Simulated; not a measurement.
Neutral rutherfordium, 104 electrons, occupied as [Rn] 5f14 6d2 7s2.

Calculated with a radial shooting solver on a logarithmic mesh with Libxc functionals: Dirac Kohn-Sham, PBE, spin-unpolarised, spherical densities, point nucleus; open shells fill j = l - 1/2 first.

Energy parts (hartree):
total: -38778.9860
kinetic: 52042.8576
electron-nucleus: -104373.8684
Hartree: 14158.9346
exchange-correlation: -606.9097

Orbitals (lengths in bohr, moments of r in powers of bohr; r(max) is where P^2 peaks; r(90%) holds 90 % of the orbital's charge):
| orbital | occ. | eigenvalue (hartree) | r(90%) | r(max) | small-component weight |
|---|---|---|---|---|---|
| 1s1/2 | 2 | -5798.472 | 0.0211 | 0.006307 | 1.72e-01 |
| 2s1/2 | 2 | -1137.510 | 0.0738 | 0.03963 | 4.17e-02 |
| 2p1/2 | 2 | -1099.897 | 0.0632 | 0.02710 | 4.18e-02 |
| 2p3/2 | 4 | -834.9152 | 0.0792 | 0.03777 | 3.32e-02 |
| 3s1/2 | 2 | -297.8368 | 0.180 | 0.1130 | 1.45e-02 |
| 3p1/2 | 2 | -280.9778 | 0.172 | 0.1038 | 1.45e-02 |
| 3p3/2 | 4 | -217.9769 | 0.202 | 0.1247 | 1.19e-02 |
| 3d3/2 | 4 | -193.1007 | 0.179 | 0.09488 | 1.18e-02 |
| 3d5/2 | 6 | -181.4378 | 0.187 | 0.1002 | 1.12e-02 |
| 4s1/2 | 2 | -81.12883 | 0.374 | 0.2505 | 5.51e-03 |
| 4p1/2 | 2 | -73.31667 | 0.374 | 0.2456 | 5.40e-03 |
| 4p3/2 | 4 | -55.91454 | 0.429 | 0.2846 | 4.42e-03 |
| 4d3/2 | 4 | -44.09884 | 0.429 | 0.2708 | 4.20e-03 |
| 4d5/2 | 6 | -41.09848 | 0.444 | 0.2813 | 3.98e-03 |
| 4f5/2 | 6 | -25.53369 | 0.433 | 0.2329 | 3.63e-03 |
| 4f7/2 | 8 | -24.68122 | 0.440 | 0.2374 | 3.54e-03 |
| 5s1/2 | 2 | -19.18872 | 0.740 | 0.5055 | 1.97e-03 |
| 5p1/2 | 2 | -15.90696 | 0.765 | 0.5145 | 1.86e-03 |
| 5p3/2 | 4 | -11.24541 | 0.884 | 0.5906 | 1.47e-03 |
| 5d3/2 | 4 | -6.57281 | 0.975 | 0.6198 | 1.24e-03 |
| 5d5/2 | 6 | -5.89443 | 1.02 | 0.6428 | 1.16e-03 |
| 5f5/2 | 6 | -0.66738 | 1.46 | 0.7353 | 6.90e-04 |
| 5f7/2 | 8 | -0.55797 | 1.52 | 0.7511 | 6.55e-04 |
| 6s1/2 | 2 | -2.80920 | 1.62 | 1.047 | 4.94e-04 |
| 6p1/2 | 2 | -1.79647 | 1.82 | 1.126 | 4.01e-04 |
| 6p3/2 | 4 | -1.04684 | 2.25 | 1.345 | 2.65e-04 |
| 6d3/2 | 2 | -0.08767 | 4.46 | 1.883 | 8.62e-05 |
| 6d5/2 | 0 | -0.05711 | 5.16 | 2.054 | 6.73e-05 |
| 7s1/2 | 2 | -0.20797 | 4.89 | 2.778 | 5.25e-05 |

The highest occupied level is 6d3/2 at -2.386 eV. The density falls to 0.001 e/bohr^3 at r = 4.96 bohr.

Time and hardware: the calculation behind this took 0.23 s of wall time on one thread (processor not recorded).
